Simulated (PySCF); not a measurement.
Members of one series of related molecules.

All values: PBE0/pcSseg-1 (PySCF) at GFN2-xTB geometries, gas phase, one conformer each.

Question: Rank by LUMO energy, lowest first.
A. `S(/C(=C\C)[SiH2]F)C`
B. `CS/C(=C/C1CCC1)[SiH2]F`
C. `CS/C(=C/C(F)F)[SiH2]F`
D. `CS/C=C(/[SiH2]F)SC`

Answer: C (-1.35 eV), D (-0.84 eV), B (-0.58 eV), A (-0.27 eV).

All values together:

| SMILES | formula | μ (D) | HOMO (eV) | LUMO (eV) | lowest IAO charge (e) | highest IAO charge (e) | lowest Hirshfeld charge (e) | highest Hirshfeld charge (e) |
| --- | --- | --- | --- | --- | --- | --- | --- | --- |
| CS/C(=C/C(F)F)[SiH2]F | C4H7F3SSi | 2.98 | -6.85 | -1.35 | -0.538 (F) | +1.087 (Si) | -0.195 (F) | +0.424 (Si) |
| CS/C=C(/[SiH2]F)SC | C4H9FS2Si | 2.14 | -6.55 | -0.84 | -0.548 (F) | +1.093 (Si) | -0.210 (F) | +0.403 (Si) |
| C=C(C)/C=C(\[SiH2]F)SC | C6H11FSSi | 2.32 | -6.03 | -1.31 | -0.538 (F) | +1.075 (Si) | -0.195 (F) | +0.410 (Si) |
| CS/C(=C/S[SiH3])[SiH2]F | C3H9FS2Si2 | 3.13 | -6.11 | -0.88 | -0.540 (F) | +1.066 (Si) | -0.195 (F) | +0.397 (Si) |
| CCC/C=C(\[SiH2]F)SC | C6H13FSSi | 2.68 | -6.18 | -0.59 | -0.540 (F) | +1.078 (Si) | -0.204 (F) | +0.413 (Si) |
| C/C=C(/[SiH2]F)SC | C4H9FSSi | 1.58 | -6.27 | -0.27 | -0.539 (F) | +1.085 (Si) | -0.200 (F) | +0.409 (Si) |
| CS/C(=C/C1CC1)[SiH2]F | C6H11FSSi | 2.61 | -6.00 | -0.62 | -0.541 (F) | +1.080 (Si) | -0.206 (F) | +0.412 (Si) |
| CS/C(=C/C1CCC1)[SiH2]F | C7H13FSSi | 2.37 | -6.15 | -0.58 | -0.542 (F) | +1.079 (Si) | -0.202 (F) | +0.413 (Si) |

Conformers: `[CH3:1][S:2]/[C:3](=[CH:4]/[CH:5]([F:6])[F:7])[SiH2:8][F:9]` with C1–S2–C3–C4 -1°, C3–C4–C5–F6 170°, S2–C3–Si8–F9 132°; `[CH3:1][S:2]/[CH:3]=[C:4](/[SiH2:5][F:6])[S:7][CH3:8]` with C1–S2–C3–C4 177°, C3–C4–Si5–F6 -5°, C3–C4–S7–C8 83°; `[CH2:1]=[C:2]([CH3:3])/[CH:4]=[C:5](\[SiH2:6][F:7])[S:8][CH3:9]` with C1–C2–C4–C5 180°, C4–C5–Si6–F7 60°, C4–C5–S8–C9 -4°; `[CH3:1][S:2]/[C:3](=[CH:4]/[S:5][SiH3:6])[SiH2:7][F:8]` with C1–S2–C3–C4 135°, C3–C4–S5–Si6 166°, S2–C3–Si7–F8 -1°; `[CH3:1][CH2:2][CH2:3]/[CH:4]=[C:5](\[SiH2:6][F:7])[S:8][CH3:9]` with C1–C2–C3–C4 -179°, C2–C3–C4–C5 -114°, C4–C5–Si6–F7 -53°, C4–C5–S8–C9 -3°; `[CH3:1]/[CH:2]=[C:3](/[SiH2:4][F:5])[S:6][CH3:7]` with C2–C3–Si4–F5 -3°, C2–C3–S6–C7 -156°; `[CH3:1][S:2]/[C:3](=[CH:4]/[CH:5]1[CH2:6][CH2:7]1)[SiH2:8][F:9]` with C1–S2–C3–C4 -4°, C3–C4–C5–C6 143°, S2–C3–Si8–F9 -126°; `[CH3:1][S:2]/[C:3](=[CH:4]/[CH:5]1[CH2:6][CH2:7][CH2:8]1)[SiH2:9][F:10]` with C1–S2–C3–C4 0°, C3–C4–C5–C6 -144°, S2–C3–Si9–F10 133°, C4–C5–C6–C7 -129°, C5–C6–C7–C8 11°, C6–C7–C8–C5 -11°, C4–C5–C8–C7 130°.

Time and hardware: 8 timed runs behind this (PBE0/pcSseg-1 NMR shielding; inputs of 16 to 23 atoms) took 61 s to 1.8 min of wall time each (median 1.7 min), on one thread of Arm Neoverse N1 or Intel Xeon at 2.5 GHz. The hosts were shared with other jobs.
